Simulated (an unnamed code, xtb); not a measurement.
One start relaxed at several levels (xtb for GFN2-xTB, else the unnamed code in def2-TZVP; the unnamed code runs restricted): C2H8Ga2 (intended: SMILES [CH3][GaH][CH2][GaH2]), force-field geometry of the drawing.

```xyz
12

C     -1.0978     1.7488    -0.9750
Ga     0.3366     0.3359    -1.1215
C      0.9514    -0.5653     0.5857
Ga    -0.1284    -2.0834     1.0416
H     -0.8436     2.6323    -1.5805
H     -2.0808     1.3272    -1.2226
H     -1.1309     2.0850     0.0888
H      1.5717     0.7312    -2.1592
H      2.0186    -0.8084     0.5299
H      0.8535     0.2178     1.3812
H      0.6060    -3.5714     1.0246
H     -1.0561    -2.0496     2.4067
```
Charge 0, spin multiplicity 1.

Bonds are judged by distance (1.2 times the sum of covalent radii, 1.32 for bridging hydrogen, 1.5 where pieces are held stiffly; atoms across a flat four-ring of two O, N, S or halogen bridges, and doubly bridged s-block atoms, are not joined).

```json
[
 {"level": "GFN2-xTB", "first stationary point": "minimum", "lowering from it (kcal/mol)": "0.0", "final structure": "same bonds", "point group": "C1", "C–Ga bonds (Å)": "2.016 to 2.041", "C–H bonds (Å)": "1.094 to 1.101", "Ga–H bonds (Å)": "1.585 to 1.600", "lowest mode (cm⁻¹)": "31", "rough cost (core-s, shared machine)": "-"},
 {"level": "B3LYP (VWN5)-D3(BJ)", "first stationary point": "minimum", "lowering from it (kcal/mol)": "0.0", "final structure": "same bonds", "point group": "C1", "C–Ga bonds (Å)": "1.967 to 1.982", "C–H bonds (Å)": "1.090 to 1.093", "Ga–H bonds (Å)": "1.574 to 1.579", "lowest mode (cm⁻¹)": "34", "rough cost (core-s, shared machine)": "1000"}
]
```
